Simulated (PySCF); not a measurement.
A structure optimised at PBE-D3(BJ)/def2-TZVP, used in a PySCF frequency run:

```xyz
7

C      0.0000     0.0000     0.0000
Li     0.0000     2.0011     0.0000
Li     0.0000    -2.0011     0.0000
Li    -2.0011     0.0000     0.0000
Li     2.0011     0.0000     0.0000
Li     0.0000     0.0000     2.0011
Li     0.0000     0.0000    -2.0011
```
Charge 0, spin multiplicity 1.

Problem. Write its SMILES, formula and point group.

Solution. [Li][C]([Li])([Li])([Li])(->[Li])->[Li], CLi6, Oh

Problem. What are its rotational constants (standard atomic weights)?

Solution. 4.5464, 4.5464, 4.5464 GHz
